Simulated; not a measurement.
CH$_{7}$BOSi (`CB(O)[SiH3]`). Charge 0, multiplicity 1. The structure was optimised at the PBE0-D4/def2-TZVP level. It is one conformer, not always the lowest.

```xyz
11

C     0.981   -0.735   -1.113
B     0.059    0.331   -0.436
O    -0.180    1.483   -1.116
Si   -0.771    0.031    1.408
H     1.846   -0.954   -0.477
H     0.451   -1.688   -1.222
H     1.340   -0.420   -2.095
H    -0.751    2.100   -0.652
H    -1.612    1.194    1.825
H     0.277   -0.162    2.452
H    -1.640   -1.180    1.425
```

What is the dipole moment at ωB97M-V/def2-TZVPP? (Estimate.)

Computed: 0.53 D, with components (-0.24, 0.47, -0.02) D in this frame, pointing from negative to positive charge.

And with PBE, r2SCAN, B3LYP? (Estimate.)

The program gave: PBE 0.54 D, r2SCAN 0.51 D, B3LYP 0.51 D.

Give the Mulliken charges with ωB97M-V, PBE, B3LYP in def2-TZVPP. (Best estimate.)

The program gave:
```json
{"atom": "C1", "ωB97M-V": "-0.35", "PBE": "-0.34", "B3LYP": "-0.32"}
{"atom": "B2", "ωB97M-V": "0.19", "PBE": "0.22", "B3LYP": "0.23"}
{"atom": "O3", "ωB97M-V": "-0.24", "PBE": "-0.22", "B3LYP": "-0.25"}
{"atom": "Si4", "ωB97M-V": "-0.02", "PBE": "0.00", "B3LYP": "0.06"}
{"atom": "H5", "ωB97M-V": "0.12", "PBE": "0.11", "B3LYP": "0.10"}
{"atom": "H6", "ωB97M-V": "0.12", "PBE": "0.11", "B3LYP": "0.10"}
{"atom": "H7", "ωB97M-V": "0.11", "PBE": "0.10", "B3LYP": "0.10"}
{"atom": "H8", "ωB97M-V": "0.19", "PBE": "0.20", "B3LYP": "0.20"}
{"atom": "H9", "ωB97M-V": "-0.05", "PBE": "-0.07", "B3LYP": "-0.09"}
{"atom": "H10", "ωB97M-V": "-0.03", "PBE": "-0.05", "B3LYP": "-0.07"}
{"atom": "H11", "ωB97M-V": "-0.03", "PBE": "-0.05", "B3LYP": "-0.07"}
```

B3LYP here is the variant with VWN-RPA as its local correlation; programs differ in this.

Wall times of runs on this molecule (11 atoms): PBE0-D4/def2-TZVPP single point, 3.8 s; B97M-V/def2-TZVPP single point, 11 s; wB97M-V/def2-TZVPP single point, 16 s; PBE0-D4/def2-TZVP relaxation, 63 s; PBE0-D4/def2-TZVP vibrational analysis, 3.1 min. They ran on 2 threads of Intel Xeon Platinum 8259CL. The hosts were shared, and the program was a development build.
